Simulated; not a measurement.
Q: Np73+, configuration [Ar] 3d2. All-electron calculation, non-relativistic Kohn-Sham, PBE, spin-polarised, spherical densities, point nucleus; open shells are filled with parallel spins first (spin-orbit coupling, left out, can overturn this in heavy ions); relativity is left out, which matters for an element this heavy. Program: a radial shooting solver on a logarithmic mesh with Libxc functionals. Some entries of the table are withheld. Estimate them.

orbital  occ.  eigenvalue (hartree)  <r> (bohr)  r(max) (bohr)
1s up       1             -3992.862     0.01626        0.01080
1s down     1             -3992.853     0.01626        0.01080
2s up       1             -866.9232     0.06747        0.05817
2s down     1             -866.2680     0.06744        0.05815
2p up       3             -847.8617     0.05688            (1)
2p down     3             -847.3967     0.05685            (2)
3s up       1             -350.0995         (3)         0.1519
3s down     1             -349.5879         (4)         0.1520
3p up       3             -342.2676      0.1501         0.1417
3p down     3             -341.6830      0.1502         0.1418
3d up       2             -329.5692      0.1287         0.1091
3d down     0             -328.7542      0.1288         0.1092

A: 
(1) 2p up r(max) (bohr): 0.04501
(2) 2p down r(max) (bohr): 0.04499
(3) 3s up <r> (bohr): 0.1594
(4) 3s down <r> (bohr): 0.1595

The calculation behind this needed 0.11 s of wall time on one thread (processor not recorded).
